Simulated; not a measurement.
Born–Oppenheimer molecular dynamics of C$_{3}$H$_{10}$OSSi (16 atoms, charge 0, multiplicity 1). It starts from a relaxed structure.

Method: RKS B3LYP-D4/STO-3G.

```
ensemble             : NVT, Langevin thermostat
time step            : 0.5 fs
steps asked          : 232
set temperature      : 100 K
friction             : 0.01 /fs
temperature schedule : 57 steps to 100 K, then 174 steps to 300 K
seed                 : 186156
```

First frame:

```xyz
16
Properties=species:S:1:pos:R:3
C 0.397 -1.258 1.754
S 1.515 -0.040 0.982
C 0.431 0.541 -0.440
C 0.480 -0.496 -1.618
O 1.079 1.748 -0.998
Si -1.399 0.902 0.038
H 0.966 -1.783 2.536
H 0.039 -2.014 1.036
H -0.481 -0.795 2.232
H -0.120 -0.142 -2.472
H 0.084 -1.472 -1.297
H 1.518 -0.635 -1.958
H 1.066 2.392 -0.194
H -2.007 1.644 -1.042
H -1.443 1.701 1.242
H -2.146 -0.317 0.244
```

Q: What does the run give?

A: The run went to its last step.

- steps done: 232
- time covered: 116 fs
- mean temperature over the second half: 129 K
- spread of the potential energy over the second half: 4.4 meV per atom
- mean potential energy of the second half above the start: 15.1 meV per atom

The schedule's set-point averaged 234 K over the second half and the system 129 K, so it lags behind the ramp. A run of 0.12 ps of so small a system gives no equilibrium averages. Limits of this set-up: minimal basis.

Q: What happens to the structure?

A: The same pairs are bonded in the first frame and the last. Pairs count as bonded within 1.25 times the sum of covalent radii (0.12 Å more for H–H). This is one draw of velocities; another would differ in detail.

Q: How do temperature and energy run in time?

A: 
```
time (fs)  T (K)  potential energy less start (eV)
        0     94                             0.000
      9.5     38                             0.098
       19     50                             0.066
     28.5     54                             0.079
       38     64                             0.088
     47.5     73                             0.139
       57     94                             0.126
     66.5    117                             0.150
       76    118                             0.219
     85.5    141                             0.226
       95    106                             0.328
    104.5    163                             0.252
      114    131                             0.334
```

The run took 12 min on 1 thread of Arm Neoverse V1, on a shared host, peak memory 0.094 GiB.
